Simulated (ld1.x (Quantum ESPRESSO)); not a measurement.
revPBE PAW dataset for curium (Cm), scalar-relativistic all-electron reference.

- Element: curium (Cm)
- Generator: ld1.x (Quantum ESPRESSO) 7.5
- Type: PAW
- Functional: revPBE
- Relativity: scalar-relativistic
- Frozen core: [Xe] 4f14 5d10
- Valence charge: 18
- Reference configuration: 5f7 6s2 6p6 6d2 7s1 7p0
- Partial waves: 6s (bound): rcut 1.70, rcutus 2.00 bohr; 7s (bound): rcut 1.70, rcutus 2.00 bohr; 6p (bound): rcut 2.40, rcutus 3.15 bohr; 7p (bound, empty): rcut 2.40, rcutus 3.15 bohr; 6d (bound): rcut 4.10, rcutus 4.45 bohr; 6d channel at 2.8 Ry: rcut 4.10, rcutus 4.45 bohr; 5f (bound): rcut 0.85, rcutus 1.10 bohr; 5f channel at 1.55 Ry: rcut 0.85, rcutus 1.10 bohr
- Local potential: all-electron potential smoothed inside 1.15 bohr (lloc = -1)
- Core correction: Bessel-smoothed model core inside 0.70 bohr
- Augmentation charge: PSQ, inside the norm-conserving radii

What the tests gave:

```
Ghost test                                : ghost state, extra bound levels that the all-electron valence spectrum of the same l lacks: d at -27.6 eV (s, p not tested); a true bound ghost makes a file unfit for plane-wave use (spherical-Bessel basis up to 400 Ry, 20 bohr box)
Configuration tests                       : test run stopped at test 1 of 7 (negative rho)
Lowest eigenvalue of the overlap operator : -0.93 (p channel); it is negative, so in a basis up to 400 Ry S is not positive definite and the file is unfit for use
Density cutoff estimated by the generator : 719 Ry
```

Note: ghost state, extra bound levels that the all-electron valence spectrum of the same l lacks: d at -27.6 eV (s, p not tested). A true bound ghost makes a file unfit for plane-wave use. Its overlap operator is not positive definite in a basis up to 400 Ry (lowest eigenvalue s -0.13, p -0.93), so the file is unfit for use: the generalised eigenproblem breaks down once the basis is large enough, and its test numbers describe a broken file.

Generation and tests took about 1.9 s on one core of a shared server CPU.
